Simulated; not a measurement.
Results of a calculation; reference values are marked as such.
Charge is removed step by step from the 6s down level of the berkelium ion Bk+, starting from [Xe] 4f14 5d10 5f9 6s(up 1, down 1) 6p6 7s1. Level of theory: scalar-relativistic Kohn-Sham, PBE, spin-polarised, spherical densities, finite nucleus; open shells are filled with parallel spins first (spin-orbit coupling, left out, can overturn this in heavy ions); Fermi nuclear charge, rms radius 5.82 fm (estimated from 0.836 A^(1/3) + 0.57 fm) (a radial shooting solver on a logarithmic mesh with Libxc functionals).

removed (e),E - E(0) (eV),eigenvalue (eV),E minus straight line (eV)
0,0.000,-59.166,0.000
0.25,15.133,-62.066,-1.125
0.5,31.002,-65.057,-1.514
0.75,47.630,-68.126,-1.145
1,65.032,-71.262,0.000

Removing the whole electron costs 65.032 eV by Delta-SCF, against 59.166 eV from minus the eigenvalue at the starting occupation. Slater's transition state (half an electron removed) gives 65.057 eV. Integrating minus the eigenvalue over the occupation (Janak's theorem) gives 65.109 eV. In this scalar-relativistic scheme the density is built from large components alone, so the theorem holds only approximately. The mean slope of the eigenvalue, de/dn, is 12.1 eV per electron.

Timing: 5 timed runs behind this took 0.33 to 0.35 s of wall time each (median 0.33 s), on one thread (processor not recorded).
